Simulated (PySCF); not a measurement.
# Fm⁸²⁺ (fermium, charge +82): Hartree-Fock from Schrödinger to Dirac-Coulomb-Breit

Occupied: 1s1/2, 2s1/2, 2p1/2, 2p3/2, 3s1/2, 3p1/2, 3p3/2. Hartree-Fock calculated with PySCF 2.14 in an uncontracted even-tempered set (16 s from 15 bohr⁻², ratio 2.7; 14 p from 18 bohr⁻², ratio 2.7), Gaussian nucleus throughout. NR is non-relativistic, sf-X2C the spin-free one-electron X2C Hamiltonian, X2C adds the bare one-electron spin-orbit term, X2C-SNSO screens it by Boettger's factors, DC is four-component Dirac-Coulomb, and the Gaunt and Breit terms are added at first order (total energies over the DC spinors, levels after relaxing the spinors in that mean field). QED terms are absent. Levels marked empty are virtual spinors of this ion; the basis has s and p functions only, so 3d, which can lie below the n = 4 levels, is absent.

```
Hamiltonian  E (hartree)  E − E(DC) (hartree)  CPU seconds
         NR  -22696.0451            3403.0131         0.19
     sf-X2C  -25930.3675             168.6907         0.14
        X2C  -26084.3327              14.7255         0.15
   X2C-SNSO  -26077.1361              21.9221         0.15
         DC  -26099.0582               0.0000          7.4
   DC+Gaunt  -26051.7928              47.2654           12
   DC+Breit  -26056.1444              42.9138           39
```

```
   level (eV)         NR     sf-X2C        X2C   X2C-SNSO         DC   DC+Gaunt   DC+Breit
        1s1/2  -127559.8  -150545.9  -150413.1  -150419.3  -150691.2  -149983.0  -150033.3
        2s1/2   -28480.6   -35214.1   -35174.5   -35176.3   -35224.5   -35134.6   -35142.7
        2p1/2   -27898.0   -29851.1   -34435.6   -34306.0   -34353.0   -34208.8   -34220.4
        2p3/2   -27898.0   -29851.1   -28353.2   -28380.8   -28410.8   -28327.3   -28339.3
        3s1/2   -11730.5   -13805.7   -13794.0   -13794.5   -13806.6   -13783.9   -13786.6
        3p1/2   -11480.0   -12261.0   -13478.6   -13445.2   -13457.9   -13421.8   -13425.7
        3p3/2   -11480.0   -12261.0   -11847.5   -11855.2   -11862.4   -11840.6   -11844.6
4s1/2 (empty)    -6214.7    -7024.1    -7021.0    -7021.2    -7025.4    -7016.6    -7017.9
4p1/2 (empty)    -6109.2    -6453.7    -6914.2    -6901.5    -6906.4    -6892.6    -6894.3
4p3/2 (empty)    -6109.2    -6453.7    -6298.2    -6301.1    -6303.5    -6295.3    -6297.0
```

```tsv
interval (eV)	X2C	X2C-SNSO	DC	DC+Gaunt	DC+Breit
2p3/2 − 2p1/2	6082	5925	5942	5881	5881
3p3/2 − 3p1/2	1631	1590	1596	1581	1581
4p3/2 − 4p1/2	615.9	600.4	602.9	597.2	597.3
```

Weight of the small component: 1s1/2 0.155, 2s1/2 0.0377, 2p1/2 0.0378, 2p3/2 0.0310, 3s1/2 0.0145, 3p1/2 0.0144, 3p3/2 0.0125, 4s1/2 0.00703, 4p1/2 0.00714, 4p3/2 0.00616.

Koopmans' value for the highest occupied level at DC+Breit: 11844.6 eV, against an ionisation energy of 11850 ± 170 eV (theoretical estimate listed by NIST; NIST Atomic Spectra Database, ionization energies); the former lacks relaxation, correlation, QED and recoil.

The whole ladder took 61 s of wall time on 1 thread of AMD EPYC 9R45 96-Core Processor (shared host), launched as `OMP_NUM_THREADS=1 python relrun2.py TASK.json OUT` (a driver that calls PySCF for each Hamiltonian).

Dirac-Coulomb iterations, started from the X2C spinors:

```
with_ssss True, with_gaunt False, with_breit False
light speed = 137.03599967994
init E= -25777.6369182093
cycle= 1 E= -26099.043755432  delta_E= -321  |g|= 9.72  |ddm|= 0.377
cycle= 2 E= -26099.058213437  delta_E= -0.0145  |g|= 0.15  |ddm|= 0.025
cycle= 3 E= -26099.0582286722  delta_E= -1.52e-05  |g|= 0.00405  |ddm|= 0.00126
cycle= 4 E= -26099.0582286855  delta_E= -1.33e-08  |g|= 3.02e-05  |ddm|= 3.4e-05
```
